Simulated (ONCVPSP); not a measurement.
# Logarithmic derivatives: Au, ONCV

```
Element                 : Au
Generator               : ONCVPSP 4.0.1
Type                    : optimised norm-conserving Vanderbilt (ONCV)
Functional              : revPBE
Relativity              : scalar-relativistic
Frozen core             : [Kr] 4d10 4f14
Valence charge          : 19
Reference configuration : 5s2 5p6 5d10 6s0.5 6p0.5
Partial waves           : 5s+6s: rc 1.70 bohr, ncon 5, nbas 9, qcut 7.5 1/bohr, 3 projectors, debl 2.3 Ha; 5p+6p: rc 1.60 bohr, ncon 4, nbas 7, qcut 10.2 1/bohr, 2 projectors; 5d: rc 1.60 bohr, ncon 5, nbas 10, qcut 9.7 1/bohr, local
Local potential         : the d channel
Core correction         : Teter function, fcfact 5, rcfact 1.25
```

The phase is arctan(r·R′/R) of the radial function R(r), unwrapped; energies in Ha, scanned from -6 to 5 Ha. A pole is an energy at which the radial function vanishes at the test radius. The pseudo phase is shifted by a multiple of π to meet the all-electron one at the reference energy, and phase errors are pseudo minus all-electron; the curves can meet again beyond the range given. Levels narrower than the energy grid can be missing from the lists of poles.

```
channel  radius (bohr)  reference energy (Ha)  poles, all-electron  poles, pseudo  unbroken range about the reference energy with phases within 0.05 rad  phase error 1 Ha above the reference energy (rad)
      s           1.72                  -0.24                -3.83          -3.83                                                        the whole range                                             +0.000
      p           1.62                  -0.05                -1.59          -1.59                                                        the whole range                                             -0.000
      d           1.62                  -0.29                 1.27           1.25                                                              below 3.6                                             -0.001
```

Phases in the s channel:

```csv
E (Ha),all-electron,pseudo
-5.96,1.303,1.303
-5.68,1.283,1.284
-5.40,1.256,1.256
-5.12,1.216,1.216
-4.84,1.143,1.143
-4.56,0.954,0.954
-4.28,-0.143,-0.142
-4.00,-1.415,-1.415
-3.72,-1.629,-1.629
-3.44,-1.713,-1.713
-3.16,-1.765,-1.765
-2.88,-1.805,-1.805
-2.60,-1.841,-1.841
-2.32,-1.878,-1.878
-2.04,-1.918,-1.918
-1.76,-1.965,-1.965
-1.48,-2.022,-2.022
-1.20,-2.095,-2.095
-0.92,-2.192,-2.192
-0.64,-2.329,-2.329
-0.36,-2.529,-2.529
-0.08,-2.818,-2.818
0.20,-3.196,-3.196
0.48,-3.581,-3.581
0.76,-3.884,-3.884
1.04,-4.095,-4.095
1.32,-4.238,-4.238
1.60,-4.338,-4.338
1.88,-4.412,-4.412
2.16,-4.468,-4.468
2.44,-4.512,-4.512
2.72,-4.548,-4.548
3.00,-4.578,-4.578
3.28,-4.603,-4.603
3.56,-4.625,-4.625
3.84,-4.645,-4.645
4.12,-4.663,-4.663
4.40,-4.679,-4.679
4.68,-4.694,-4.694
4.96,-4.708,-4.708
```

The ONCVPSP run behind this took 4.6 s (wall time) on one thread (processor not recorded).
